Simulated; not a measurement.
Reaction (redistribution): `[AlH2][SiH]([SiH3])Cl` + `BN1C[SiH2]1` → `[AlH2][N]1C[SiH2]1` + `B[SiH]([SiH3])Cl`

Isolated molecules relaxed with PBE0-D4/def2-TZVP; ΔE leaves out vibrations. CCSD(T)/CBS is the MP2 limit (def2-TZVPP, def2-QZVPP) plus CCSD(T) − MP2 in def2-TZVPP, frozen cores. DFT in def2-TZVPP. HSE06 is defined as in plane-wave codes.

CCSD(T)/CBS gives +0.50 eV.

Problem. Another level gave +0.53 eV. Which?
A. HSE06-D4/def2-TZVPP
B. LDA (SPW92)/def2-TZVPP
C. r2SCAN0/def2-TZVPP
D. SCS-MP2/def2-TZVPP

Solution. C. r2SCAN0 0.53, HSE06-D4 0.62, LDA (SPW92) 0.72, SCS-MP2/def2-TZVPP 0.45 eV.

Largest T1 diagnostic among the species: 0.014.

Leaving LDA and LC-ωPBE aside and taking each functional with its dispersion term where it has one, the values, not all of them listed here, spread over 0.18 eV, from B97M-V to PBE-D4. LDA lies +0.06 eV from PBE without D4. From BLYP to BHLYP (50 % exact exchange), in def2-TZVPP and without D4, ΔE moves by −0.05 eV.

CCSD(T)/CBS has its own doubt, a few kJ/mol and more with outer-core shells, so smaller differences from it don't rank the levels.

Wall times of runs on species here (10 atoms): PBE-D4/def2-TZVPP single point (4 runs), 2.7 to 4.7 s each; CCSD(T)/def2-TZVPP single point (4 runs), 42 s to 8.1 min each. They ran on 2 threads of various AMD EPYC, Arm Neoverse and Intel Xeon processors. The hosts were shared with other jobs. The program was a development build.
